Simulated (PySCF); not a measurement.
# Stretching HAt

Set-up: basis H cc-pVTZ, At cc-pVTZ-PP with ECP60; scalar-relativistic core potentials; PySCF 2.14. Energies in eV from H + At in their ground configurations at the same level. All curves are PBE0. state 1: ¹Σ⁺ (singlet), closed shell; state 2: triplet, unpaired electrons σ ↑, π ↑, a second solution, started from another occupation.

```
R (Å)  state 1  state 2
1.466   -2.345   3.5001
1.534   -2.726   2.7272
1.603   -2.943   2.1211
1.654   -3.022   1.7534
1.705   -3.045   1.4475
1.756   -3.022   1.1920
1.824   -2.936   0.9171
1.910   -2.763   0.6569
2.012   -2.492   0.4360
2.148   -2.073   0.2491
```

Problem. Put a parabola through the three lowest points of the state 1 curve and estimate Re, k and ωe (reduced mass 1.003 u; 1 eV/Å² = 0.16022 mdyn/Å; ωe = 1302.8·√(k/μ) cm⁻¹).

Solution. Through R = 1.654, 1.705, 1.756 Å the second-order coefficient is 8.84 eV/Å², so Re ≈ 1.705 Å, k ≈ 2.83 mdyn/Å and ωe ≈ 2190 cm⁻¹. A polynomial fit of higher order to the unrounded PBE0 energies gives Re = 1.703 Å, k = 2.81 mdyn/Å, ωe = 2180 cm⁻¹; anharmonicity and rounding make the difference.

The higher-order fit for each curve: state 1: Re = 1.703 Å, ωe = 2180 cm⁻¹, De = 3.05 eV. State 2 gave no clean fit.

These are scalar-relativistic numbers at best; spin–orbit coupling would shift them, the dissociation energy most.
